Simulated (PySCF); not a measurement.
Isomers of C2H14Si4, one GFN2-xTB conformer each. Single-point energies are computed at PBE0/pcSseg-1 (PySCF, gas phase, no added dispersion term), electronic only.

```csv
SMILES,GFN2-xTB relative energy (kJ/mol)
C[Si@H]([SiH3])[Si@@H](C)[SiH3],73.0
CC[Si@H]([SiH3])[SiH2][SiH3],57.1
CC[SiH2][SiH]([SiH3])[SiH3],60.2
[SiH3]C[SiH2]C([SiH3])[SiH3],0.0
```

Conformers: `[CH3:1][Si@H:2]([SiH3:3])[Si@@H:4]([CH3:5])[SiH3:6]` with C1–Si2–Si4–C5 141°; `[CH3:1][CH2:2][Si@H:3]([SiH3:4])[SiH2:5][SiH3:6]` with C1–C2–Si3–Si4 180°, C2–Si3–Si5–Si6 45°; `[CH3:1][CH2:2][SiH2:3][SiH:4]([SiH3:5])[SiH3:6]` with C1–C2–Si3–Si4 71°, C2–Si3–Si4–Si5 -162°; `[SiH3:1][CH2:2][SiH2:3][CH:4]([SiH3:5])[SiH3:6]` with Si1–C2–Si3–C4 180°, C2–Si3–C4–Si5 -171°.

What does PBE0/pcSseg-1 give for the same structures?

```tsv
SMILES	PBE0/pcSseg-1 E (Eh)	PBE0/pcSseg-1 (kJ/mol)	GFN2-xTB (kJ/mol)	point group
C[Si@H]([SiH3])[Si@@H](C)[SiH3]	-1241.96312	0.0	73.0	C1
[SiH3]C[SiH2]C([SiH3])[SiH3]	-1241.95707	15.9	0.0	C1
CC[SiH2][SiH]([SiH3])[SiH3]	-1241.95182	29.7	60.2	C1
CC[Si@H]([SiH3])[SiH2][SiH3]	-1241.94919	36.6	57.1	C1
```

GFN2-xTB puts [SiH3]C[SiH2]C([SiH3])[SiH3] lowest instead; measured from each level's own lowest isomer, the values differ by up to 73.0 kJ/mol (C[Si@H]([SiH3])[Si@@H](C)[SiH3]: 73.0 against 0.0). Neighbours about 10 kJ/mol apart or less (CC[SiH2][SiH]([SiH3])[SiH3] and CC[Si@H]([SiH3])[SiH2][SiH3]) can change places with a better method, another conformer or zero-point energy.

Which frontier levels, dipoles and rotational constants go with these structures?

```json
{"SMILES": "C[Si@H]([SiH3])[Si@@H](C)[SiH3]", "HOMO (eV, PBE0/pcSseg-1)": "-7.82", "LUMO (eV)": "-0.88", "dipole (D)": "0.48", "A, B, C (MHz)": "2040, 720.8, 599.5"}
{"SMILES": "[SiH3]C[SiH2]C([SiH3])[SiH3]", "HOMO (eV, PBE0/pcSseg-1)": "-8.32", "LUMO (eV)": "0.19", "dipole (D)": "0.95", "A, B, C (MHz)": "2537, 617.5, 520.1"}
{"SMILES": "CC[SiH2][SiH]([SiH3])[SiH3]", "HOMO (eV, PBE0/pcSseg-1)": "-8.01", "LUMO (eV)": "-0.46", "dipole (D)": "0.91", "A, B, C (MHz)": "1660, 854.9, 617.2"}
{"SMILES": "CC[Si@H]([SiH3])[SiH2][SiH3]", "HOMO (eV, PBE0/pcSseg-1)": "-8.06", "LUMO (eV)": "-0.59", "dipole (D)": "0.86", "A, B, C (MHz)": "1450, 878.7, 680.2"}
```

Timing: 4 timed runs behind this (PBE0/pcSseg-1 NMR shielding; inputs of 20 atoms) needed 39 to 79 s of wall time each, on one thread of Arm Neoverse N1 or Arm Neoverse V1. The hosts were shared with other jobs.
